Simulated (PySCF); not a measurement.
## Bonding in `[O+]#CCB(F)F`

Species: C₂H₂BF₂O (charge +1).
Atom-mapped SMILES: `[O+:1]#[C:2][CH2:3][B:4]([F:5])[F:6]` (hydrogens: H7, H8 on C3)

Geometry (PBE0-D3(BJ)/def2-SVP, Å), atoms numbered from 1 in this order:
```
atom  x, y, z in Å
O1     2.1915   -1.1367    0.2249
C2     1.3210   -0.4386    0.2878
C3     0.2025    0.4170    0.3412
B4    -1.0595   -0.1300   -0.5397
F5    -0.9450   -1.2592   -1.1657
F6    -2.1133    0.6125   -0.5528
H7    -0.1014    0.5217    1.4034
H8     0.5138    1.4181   -0.0217
```

Bond orders from the PBE0/pcSseg-1 density (PySCF). Geometry: PBE0-D3(BJ)/def2-SVP, one conformer, isolated ion.

(1) Where do the orders between heavy atoms depart from those drawn in the SMILES?

(2) Set the Mayer orders of the bonds between heavy atoms beside their lengths.

Answers

(1) The largest departure is 0.506, at O1–C2 (drawn triple, 2.494). Drawn single, order above 1.12: C2–C3 (1.153), B4–F5 (1.199) and B4–F6 (1.221). Drawn single, order below 0.88: C3–B4 (0.773). Drawn double or triple, more than 0.30 short of the drawn order: O1–C2 (2.494). The SMILES, with its formal charges, is one Lewis structure only.

(2) 
```csv
bond,drawn as,length (Å),Mayer order
O1–C2,triple,1.118,2.494
C2–C3,single,1.409,1.153
C3–B4,single,1.633,0.773
B4–F5,single,1.296,1.199
B4–F6,single,1.289,1.221
```

Bonds between the same two heavy elements. B–F: lowest B4–F5 (1.199, 1.296 Å), highest B4–F6 (1.221, 1.289 Å).

Problem. And the bonds to hydrogen?

Solution. C–H: 0.85 (2 bonds).

Problem. Sum the orders of all bonds at each heavy atom with more than one neighbour and set the sums beside the valence in the SMILES.

Solution. C2 3.647 (drawn 4), C3 3.629 (drawn 4), B4 3.193 (drawn 3). Orders between atoms that aren't bonded are not in these sums.

The Mayer order sums products of elements of PS (density times overlap matrix) between the two atoms' basis functions, so it depends on the basis set.

Time and hardware: the PBE0/pcSseg-1 NMR shielding run behind this (8 atoms in its input) took 6.7 s of wall time on one thread (processor not recorded).
